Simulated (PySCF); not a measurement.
# A series of related molecules

Computed with TDA B3LYP/def2-SVP excited states, vertical, gas phase (PySCF). Geometry: GFN2-xTB.

Each molecule in one low-energy conformer.

Q: How does the vertical S1–T1 gap change along this series?
- Cc1cccc(F)c1-c1c(F)ccc([SiH3])c1C (H replaced by SiH3)
- Cc1cccc(F)c1-c1c(C)cc([SiH3])cc1F (H replaced by SiH3)
- CB(C)c1ccc(F)c(-c2c(C)cccc2F)c1C (H replaced by B(CH3)2)
- Cc1cccc(F)c1-c1c(C)ccc(C#N)c1F (H replaced by CN)

A: 
| molecule | S1 (eV) | S1 from | f(S1) | T1 (eV) | T1 from | S1 − T1 (eV) | S0–T1 spin-orbit coupling (cm⁻¹) | S1–T1 spin-orbit coupling (cm⁻¹) |
| --- | --- | --- | --- | --- | --- | --- | --- | --- |
| Cc1cccc(F)c1-c1c(F)ccc([SiH3])c1C | 5.14 | HOMO→LUMO | 0.022 | 4.04 | HOMO−2→LUMO / HOMO→LUMO+1 | 1.10 | 0.63 | 0.66 |
| Cc1cccc(F)c1-c1c(C)cc([SiH3])cc1F | 5.11 | HOMO→LUMO | 0.054 | 3.99 | HOMO→LUMO | 1.12 | 0.62 | 0.65 |
| CB(C)c1ccc(F)c(-c2c(C)cccc2F)c1C | 4.71 | HOMO→LUMO | 0.016 | 4.03 | HOMO→LUMO / HOMO→LUMO+4 | 0.68 | 0.41 | 0.54 |
| Cc1cccc(F)c1-c1c(C)ccc(C#N)c1F | 4.80 | HOMO→LUMO | 0.034 | 3.74 | HOMO−2→LUMO | 1.06 | 0.35 | 0.84 |

The vertical S1–T1 gap is lowest for CB(C)c1ccc(F)c(-c2c(C)cccc2F)c1C and highest for Cc1cccc(F)c1-c1c(C)cc([SiH3])cc1F.

Cost: 4 timed runs behind this (inputs of 29 to 36 atoms) took 3.4 to 4.7 min of wall time each, on 1 to 2 threads of Arm Neoverse V2 or Intel Xeon at 2.5 GHz. The hosts were shared with other jobs, which can slow a run.
